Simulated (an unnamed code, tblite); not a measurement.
Cost and result up the ladder for Cu(AsMe3)Me (C₄H₁₂AsCu) (18 atoms). Charge 0, multiplicity 1. Geometry: PBE-D4/def2-SVP.

```xyz
18

Cu   -0.031    1.780    0.537
As    0.008   -0.430   -0.129
C     0.710   -0.827   -1.922
C     1.066   -1.688    0.950
C    -1.708   -1.388   -0.203
H     0.677   -1.915   -2.127
H     1.755   -0.466   -1.989
H     0.104   -0.287   -2.675
H     2.121   -1.352    0.966
H     0.682   -1.686    1.988
H     1.008   -2.712    0.532
H    -2.171   -1.377    0.802
H    -2.383   -0.865   -0.907
H    -1.562   -2.434   -0.535
C    -0.064    3.618    1.090
H    -0.335    3.717    2.165
H    -0.805    4.208    0.507
H     0.927    4.104    0.953
```

The unnamed code on 4 threads of Arm Neoverse V1 on a shared host; xTB runs through tblite. Times are rough, summed over both states, and most runs start from the orbitals of an earlier one. PBE0-D4/def2-TZVP serves as the yardstick here, not as an exact answer. The other state is a doublet.

The xTB rows come from tblite.

Raw xTB energies of ions are shifted by several eV.

| level | functions | wall time | vertical IE (eV) | difference from PBE0-D4/def2-TZVP (eV) |
| --- | --- | --- | --- | --- |
| GFN2-xTB | 46 | – | 11.40 | 4.05 |
| GFN1-xTB | 58 | – | 12.79 | 5.44 |
| PBE-D4/def2-TZVP (with forces) | 289 | 15 s | 7.47 | 0.12 |
| HF/def2-TZVP | 289 | 30 s | 5.94 | -1.41 |
| PBE0-D4/def2-TZVP | 289 | 36 s | 7.35 | 0.00 |
